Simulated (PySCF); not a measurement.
This PySCF input asks for the NMR shieldings of SMILES C#[N+][B@H-](C)C(C)(C)C=C, C₇H₁₄BN; the geometry comes from GFN2-xTB.

```python
import basis_set_exchange as bse
import numpy as np
from pyscf import gto, dft
from pyscf.prop import nmr

atoms = """
C     2.684204    1.000419   -1.165059
N     1.824663    0.952378   -0.402236
B     0.738125    0.750403    0.528171
C     1.397119    0.027119    1.840764
C    -0.400763   -0.175263   -0.301556
C    -0.948422    0.615841   -1.492614
C     0.190840   -1.491474   -0.821604
C    -1.473295   -0.506128    0.688063
C    -2.651794    0.077727    0.824178
H     3.471225    1.062465   -1.860478
H     0.297082    1.826111    0.779948
H     2.177702    0.645908    2.279395
H     1.837127   -0.941367    1.615424
H     0.637955   -0.120451    2.602590
H    -1.781187    0.085531   -1.954372
H    -1.293569    1.598653   -1.184044
H    -0.173609    0.754047   -2.245701
H    -0.579859   -2.081169   -1.318790
H     0.988447   -1.306826   -1.540666
H     0.595274   -2.087008   -0.007051
H    -1.214324   -1.313035    1.362629
H    -2.979369    0.889687    0.198517
H    -3.348324   -0.236582    1.584571
"""
names = dict.fromkeys(["C", "N", "B", "H"], "pcSseg-1")
basis = {el: gto.basis.parse(bse.get_basis(n, elements=[el], fmt="nwchem")) for el, n in names.items()}
mol = gto.M(atom=atoms, basis=basis, charge=0, verbose=0)
mf = dft.RKS(mol, xc="PBE0")
mf.grids.level = 2
mf.grids.alignment = dft.numint.BLKSIZE   # the property module wants whole blocks of grid points
mf.conv_tol = 1e-9
mf.kernel()

calc = nmr.RKS(mf)   # GIAO
C = mf.mo_coeff
Co = C[:, mf.mo_occ > 0]
resp = mf.gen_response(singlet=True, hermi=2)
def vind(x):   # induced exchange potential for any number of trial vectors
    d = np.einsum("pi,xij,qj->xpq", C, 2 * x.reshape(-1, C.shape[1], Co.shape[1]), Co, optimize=True)
    return np.einsum("xpq,pi,qj->xij", resp(d - d.transpose(0, 2, 1)), C, Co, optimize=True).ravel()
mo1, _ = nmr.rhf.solve_mo1(calc, with_cphf=vind)
sigma = calc.kernel(mo1)
for i, s in enumerate(sigma):   # ppm
    w = np.linalg.eigvalsh((s + s.T) / 2)
    print("%2d %-2s iso %8.1f  s11 %8.1f  s22 %8.1f  s33 %8.1f" % (i, mol.atom_pure_symbol(i), w.mean(), *w))
```

Q: Give the expected output.

A: 
```
 0 C  iso     74.6  s11      6.8  s22      7.7  s33    209.4
 1 N  iso     20.3  s11   -157.5  s22   -137.6  s33    356.0
 2 B  iso    127.9  s11    118.8  s22    127.6  s33    137.4
 3 C  iso    180.3  s11    170.6  s22    179.7  s33    190.7
 4 C  iso    151.1  s11    140.1  s22    155.1  s33    158.0
 5 C  iso    160.6  s11    140.3  s22    157.3  s33    184.1
 6 C  iso    163.0  s11    143.8  s22    157.1  s33    188.1
 7 C  iso     26.3  s11   -101.3  s22     35.5  s33    144.8
 8 C  iso     74.0  s11    -32.6  s22     85.9  s33    168.9
 9 H  iso     27.2  s11     22.9  s22     23.5  s33     35.3
10 H  iso     29.9  s11     28.2  s22     29.3  s33     32.2
11 H  iso     31.7  s11     27.4  s22     28.7  s33     38.8
12 H  iso     31.8  s11     27.8  s22     31.3  s33     36.3
13 H  iso     31.4  s11     26.1  s22     30.2  s33     38.0
14 H  iso     30.9  s11     27.5  s22     27.9  s33     37.3
15 H  iso     30.3  s11     27.0  s22     27.2  s33     36.6
16 H  iso     30.8  s11     26.6  s22     30.4  s33     35.5
17 H  iso     30.9  s11     27.1  s22     28.6  s33     37.1
18 H  iso     31.1  s11     27.3  s22     29.8  s33     36.3
19 H  iso     30.5  s11     25.8  s22     29.3  s33     36.6
20 H  iso     25.3  s11     21.4  s22     24.6  s33     29.9
21 H  iso     26.7  s11     23.2  s22     24.8  s33     32.2
22 H  iso     26.6  s11     23.8  s22     25.2  s33     30.8
```

These numbers come from an equivalent density-fitted implementation of the same equations, which agrees with the script to about 0.01 ppm for H and up to a few tenths of a ppm for heavy atoms, so last digits may differ.

Size and cost of the density-fitted run: 223 basis functions, 42 s wall time on 1 thread of an Arm Neoverse V2, shared host; peak memory 1.1 GiB.
